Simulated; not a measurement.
Problem. Coulomb parameter of the 6d shell of the dubnium ion Db+ in the model configuration [Rn] 5f14 6d1 7s2 7p1, as a second difference U = [E(n + 0.5) + E(n - 0.5) - 2 E(n)] / (0.5)^2 with all orbitals relaxed. "Bare": the charge of the atom changes with n. "Screened": the 7p shell takes up the change at fixed total charge, which measures U(6d,6d) + U(7p,7p) - 2 U(6d,7p). Calculated with a radial shooting solver on a logarithmic mesh with Libxc functionals: Dirac Kohn-Sham, BLYP, spin-unpolarised, spherical densities, point nucleus; open shells are shared between the two j in proportion to 2j + 1. Estimate both.

Solution. U(bare) = 8.766 eV, U(screened by 7p) = 1.333 eV.

Cost: 5 timed runs behind this took 0.2 s of wall time each, on one thread (processor not recorded).
